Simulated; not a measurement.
The numbers below are computed, except where a source is named.
Ir III, configuration [Kr] 4d10 4f14 5s2 5p5.5 5d7 6s0.5 (fractional occupations, a model configuration). Level of theory: scalar-relativistic Kohn-Sham, SCAN, spin-polarised, spherical densities, finite nucleus; open shells are filled with parallel spins first (spin-orbit coupling, left out, can overturn this in heavy ions); meta-GGA in the generalised Kohn-Sham scheme; Fermi nuclear charge, rms radius 5.4032 fm (a radial shooting solver on a logarithmic mesh with Libxc functionals).

Normalised radial functions P(r) = r R(r), r in bohr:

| r | 4f down | 5p up |
|---|---|---|
| 0.001855 | 0.0000 | 0.0058 |
| 0.002159 | 0.0000 | 0.0075 |
| 0.002493 | 0.0000 | 0.0095 |
| 0.002903 | 0.0000 | 0.0122 |
| 0.003379 | 0.0000 | 0.0157 |
| 0.003903 | 0.0000 | 0.0198 |
| 0.004543 | 0.0000 | 0.0253 |
| 0.005289 | 0.0000 | 0.0322 |
| 0.006108 | 0.0000 | 0.0403 |
| 0.007111 | 0.0000 | 0.0509 |
| 0.008279 | 0.0001 | 0.0640 |
| 0.009638 | 0.0001 | 0.0798 |
| 0.01113 | 0.0002 | 0.0976 |
| 0.01296 | 0.0003 | 0.1196 |
| 0.01508 | 0.0005 | 0.1446 |
| 0.01742 | 0.0009 | 0.1708 |
| 0.02028 | 0.0015 | 0.2001 |
| 0.02361 | 0.0025 | 0.2290 |
| 0.02727 | 0.0041 | 0.2536 |
| 0.03174 | 0.0070 | 0.2727 |
| 0.03695 | 0.0116 | 0.2797 |
| 0.04302 | 0.0190 | 0.2686 |
| 0.04968 | 0.0299 | 0.2362 |
| 0.05784 | 0.0476 | 0.1742 |
| 0.06733 | 0.0744 | 0.0826 |
| 0.07776 | 0.1116 | -0.0280 |
| 0.09053 | 0.1673 | -0.1580 |
| 0.1054 | 0.2442 | -0.2810 |
| 0.1217 | 0.3406 | -0.3664 |
| 0.1417 | 0.4689 | -0.3945 |
| 0.165 | 0.6229 | -0.3355 |
| 0.192 | 0.7969 | -0.1829 |
| 0.2218 | 0.9707 | 0.0313 |
| 0.2582 | 1.1442 | 0.2821 |
| 0.3006 | 1.2868 | 0.4901 |
| 0.3471 | 1.3742 | 0.5832 |
| 0.4041 | 1.4006 | 0.5246 |
| 0.4704 | 1.3531 | 0.2990 |
| 0.5433 | 1.2455 | -0.0305 |
| 0.6325 | 1.0834 | -0.4312 |
| 0.7363 | 0.8914 | -0.7844 |
| 0.8572 | 0.6920 | -1.0195 |
| 0.99 | 0.5133 | -1.1041 |
| 1.152 | 0.3494 | -1.0479 |
| 1.342 | 0.2207 | -0.8797 |
| 1.549 | 0.1325 | -0.6688 |
| 1.804 | 0.0719 | -0.4449 |
| 2.1 | 0.0353 | -0.2645 |
| 2.425 | 0.0162 | -0.1453 |
| 2.823 | 0.0062 | -0.0672 |
| 3.287 | 0.0020 | -0.0263 |
| 3.826 | 0.0006 | -0.0085 |
| 4.419 | 0.0001 | -0.0023 |
| 5.144 | 0.0000 | -0.0005 |
| 5.989 | 0.0000 | -0.0001 |
| 6.917 | 0.0000 | 0.0000 |
| 8.052 | 0.0000 | 0.0000 |

4f down: eigenvalue -83.515 eV, 0 radial nodes, <r> = 0.533 bohr, 90 % of the charge inside 0.864 bohr. 5p up: eigenvalue -77.731 eV, 3 radial nodes at r = 0.0751, 0.218, 0.537 bohr, <r> = 1.13 bohr, 90 % of the charge inside 1.64 bohr.

Empty levels of this run are not shown, since the potential may be unsettled where no density lies.

Run time: the run behind this took 0.24 s (wall time) on one thread (processor not recorded).
